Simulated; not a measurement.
`[CH3][Mo](=[NH])(=[NH])[F]` and `[CH3][W](=[NH])(=[NH])[F]` differ in one element.

PBE0-D4/def2-TZVP geometries, multiplicity 1. Each molecule was computed in one conformer, which needn't be the lowest.

Elements past krypton have def2 core potentials.

```json
{"property": "HOMO energy (PBE0/def2-TZVPP) / eV", "`[CH3][Mo](=[NH])(=[NH])[F]`": "-8.07"}
{"property": "HOMO–LUMO gap (ωB97M-V/def2-TZVPP) / eV", "`[CH3][Mo](=[NH])(=[NH])[F]`": "10.52"}
{"property": "LUMO energy (B3LYP/def2-TZVPP) / eV", "`[CH3][Mo](=[NH])(=[NH])[F]`": "-2.16"}
{"property": "size of the dipole moment (ωB97M-V/def2-TZVPP) / D", "`[CH3][Mo](=[NH])(=[NH])[F]`": "2.48"}
{"property": "LUMO energy (ωB97M-V/def2-TZVPP) / eV", "`[CH3][Mo](=[NH])(=[NH])[F]`": "0.19"}
{"property": "zero-point energy (PBE0-D4/def2-TZVP) / kJ/mol", "`[CH3][Mo](=[NH])(=[NH])[F]`": "173.0"}
```

Task: What does the change do to each property? (An estimate is asked.)

Result: Computed: 
```tsv
property	`[CH3][W](=[NH])(=[NH])[F]`	shift
HOMO energy (PBE0/def2-TZVPP) / eV	-7.92	0.15
HOMO–LUMO gap (ωB97M-V/def2-TZVPP) / eV	10.75	0.23
LUMO energy (B3LYP/def2-TZVPP) / eV	-1.77	0.39
size of the dipole moment (ωB97M-V/def2-TZVPP) / D	1.92	-0.56
LUMO energy (ωB97M-V/def2-TZVPP) / eV	0.58	0.39
zero-point energy (PBE0-D4/def2-TZVP) / kJ/mol	173.6	0.6
```

With PBE0 the HOMO rises by 0.15 eV and the LUMO rises by 0.40 eV, so the gap widens by about 0.25 eV. PBE moves the HOMO by 0.14 eV and ωB97M-V by 0.16 eV. Dipoles are sizes alone; their direction can turn.

B3LYP here is the variant with VWN-RPA as its local correlation; programs differ in this.

Positive LUMOs are unbound, so they and the gaps depend on the basis.

Wall-clock times of runs on species here (10 atoms): PBE0-D4/def2-TZVPP single point (2 runs), 3.2 to 3.5 s each; B97M-V/def2-TZVPP single point (2 runs), 11 to 12 s each; wB97M-V/def2-TZVPP single point (2 runs), 14 s each; PBE0-D4/def2-TZVP relaxation (2 runs), 24 to 29 s each; PBE0-D4/def2-TZVP vibrational analysis (2 runs), 2.3 to 2.7 min each. They ran on 4 threads of Arm Neoverse V1. The hosts were shared with other jobs. The program was a development build.
